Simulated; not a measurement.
Species: the livermorium ion Lv86+. Configuration: [Ar] 3d10 4s2 (not the ground configuration).

All-electron calculation, Dirac Kohn-Sham, LDA (Slater exchange, Perdew-Wang correlation), spin-unpolarised, spherical densities, finite nucleus; Fermi nuclear charge, rms radius 6.12 fm (estimated from 0.836 A^(1/3) + 0.57 fm). Program: a radial shooting solver on a logarithmic mesh with Libxc functionals.

Energy parts (eV):
total: -1202740.91
kinetic: 1881266.35
electron-nucleus: -3221064.32
Hartree: 149520.16
exchange-correlation: -12463.10

Orbitals (lengths in bohr, moments of r in powers of bohr; r(max) is where P^2 peaks):
orbital  occ.  eigenvalue (eV)    r(max)       <r>      <r^4>  small-component weight
1s1/2       2        -217639.9  0.004768  0.009159  4.955e-08                2.25e-01
2s1/2       2        -50273.68   0.03221   0.03742  5.709e-06                5.64e-02
2p1/2       2        -49405.42   0.02030   0.02858  2.863e-06                5.75e-02
2p3/2       4        -36025.71   0.03307   0.04264  9.779e-06                4.21e-02
3s1/2       2        -18087.77   0.09270   0.09845  0.0001950                2.05e-02
3p1/2       2        -17648.08   0.08360   0.09030  0.0001529                2.07e-02
3p3/2       4        -14255.49    0.1074    0.1138  0.0003528                1.63e-02
3d3/2       4        -13559.16   0.08052   0.09653  0.0002047                1.61e-02
3d5/2       6        -12992.42   0.08616    0.1027  0.0002504                1.52e-02
4s1/2       2        -8958.842    0.1963    0.1965   0.002692                9.67e-03

The highest occupied level is 4s1/2 at -8958.8 eV. The electron density at the nucleus is 5.01e+07 e/bohr^3.

Timing: the calculation behind this took 0.06 s (wall time) on one thread of Arm Neoverse V2. The host was shared with other jobs.
